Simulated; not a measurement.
A set of 12 reactions (substitution), with CCSD(T)/CBS values in kJ/mol:

```
                                                                               reaction     ΔE
                                               `N=C(N)Cl` + H₂Se → `N=C(Cl)[SeH]` + NH₃   33.2
                                        `NC(F)O[SiH3]` + `OCS` → `NC(F)OCS` + `O[SiH3]`  -12.7
                                 `C[Si](O)(O)F` + `CB(O)Br` → `COB(C)Br` + `O[SiH](O)F`  106.3
                    `FC[SiH2][AlH][Cl]` + `O[SiH2]O` → `O[SiH2]OCF` + `[SiH3][AlH][Cl]`   55.8
                              `COB(O)C(C)C` + `Sc1ccccc1` → `CSc1ccccc1` + `CC(C)B(O)O`  -57.2
`C[O][In]([CH3])[F]` + `[OH][In]([F])[SH]` → `C[O][In]([F])[SH]` + `[CH3][In]([OH])[F]`    8.7
                                                 `O=CCS` + `C=CCO` → `C=CCOC=O` + CH₃SH  -53.6
                                  `[NH2][GaH][CH]=O` + `OCS` → `O=COCS` + `[NH2][GaH2]`  -65.1
               `CC(C)C(C)Cl` + `[CH3][Ga]([F])[SH]` → `C[S][Ga]([CH3])[F]` + `CC(C)CCl`   28.8
                   `BC(C)C=N` + `[NH2][Sc]([OH])[OH]` → `C[O][Sc]([NH2])[OH]` + `BCC=N`   46.4
                         `O=C[N]([AlH2])[SiH3]` + CH₃NH₂ → `CNC=O` + `[AlH2][NH][SiH3]`  -27.0
                                       `C[CH](C)[SnH3]` + `CCS` → `CCSC(C)C` + `[SnH4]`   14.8
```

Calculated with an electronic-structure code (gas phase, PBE0-D4/def2-TZVP geometries, no zero-point term in ΔE). CCSD(T)/CBS is the MP2 limit (def2-TZVPP, def2-QZVPP) plus CCSD(T) − MP2 in def2-TZVPP, frozen cores. This one scheme is used for every species. DFT in def2-TZVPP. B3LYP here is the variant with VWN-RPA as its local correlation; programs differ in this. Elements past krypton have def2 core potentials. For Br, Ga, In, Sc, Se, Sn outer-core shells are correlated without core-valence functions, which leaves a few kJ/mol of doubt a bond. Scalar relativity is left out up to krypton. Each species was taken in one conformer, which may not be the lowest. Close contacts that the SMILES don't draw, and that count in the energies: Al···F 2.02 Å in `FC[SiH2][AlH][Cl]`.

Problem. Give the mean, mean absolute and largest difference (level minus CCSD(T)/CBS, kJ/mol) for: PBE-D4, r2SCAN-D4, PBE0-D4, ωB97X-V, ωB97M-V, r2SCAN, B3LYP, HF/def2-TZVPP, MP2/def2-TZVPP, CCSD/def2-TZVPP, CCSD(T)/def2-TZVPP, SCS-MP2/def2-QZVPP, HF/CBS(def2), CCSD/CBS(def2). (An estimate is asked.)

Solution. The calculation gave: 
```csv
level,mean,mean absolute,largest
PBE-D4,-3.0,4.5,-7.8
r2SCAN-D4,-3.0,5.9,-15.6
PBE0-D4,-2.3,5.2,11.9
ωB97X-V,-2.5,6.0,13.2
ωB97M-V,-0.5,3.7,10.9
r2SCAN,-3.0,6.1,-15.3
B3LYP,-4.0,7.8,-14.5
HF/def2-TZVPP,-5.6,12.6,-33.7
MP2/def2-TZVPP,-0.9,2.7,-7.5
CCSD/def2-TZVPP,-0.9,2.9,-10.5
CCSD(T)/def2-TZVPP,-1.1,2.5,-6.7
SCS-MP2/def2-QZVPP,-1.4,1.5,-3.6
HF/CBS(def2),-5.7,12.6,-32.5
CCSD/CBS(def2),0.2,1.3,-3.8
```

The largest T1 diagnostic in the set is 0.016, for `C[O][In]([F])[SH]` (customary mark 0.02).

CCSD(T)/CBS is a level of theory with its own doubt, and the functionals carry their triple-zeta basis error, so these figures describe this set and don't rank the functionals.

Wall times of runs on species here (3 to 18 atoms): PBE-D4/def2-TZVPP single point (47 runs), 0.4 to 10 s each on 2 to 4 threads, plus one NVIDIA H100 GPU for 7 of the runs; r2SCAN-D4/def2-TZVPP single point (47 runs), 0.65 to 12 s each on 2 to 4 threads, plus one NVIDIA H100 GPU for 7 of the runs; wB97X-V/def2-TZVPP single point (47 runs), 0.9 to 15 s each on 2 to 4 threads, plus one NVIDIA H100 GPU for 7 of the runs; CCSD(T)/def2-QZVPP single point (8 runs), 3.9 to 34 s each on 2 to 4 threads, plus one NVIDIA H100 GPU for 4 of the runs; PBE0-D4/def2-TZVP relaxation (47 runs), 2.3 s to 2.8 min each on 2 to 4 threads, plus one NVIDIA H100 GPU for 8 of the runs; PBE0-D4/def2-TZVP vibrational analysis (36 runs), 4.5 s to 5.1 min each on 2 to 4 threads, plus one NVIDIA H100 GPU for 3 of the runs. They ran on various AMD EPYC, Arm Neoverse and Intel Xeon processors (where recorded). Some hosts and some GPUs were shared, and the program was a development build.
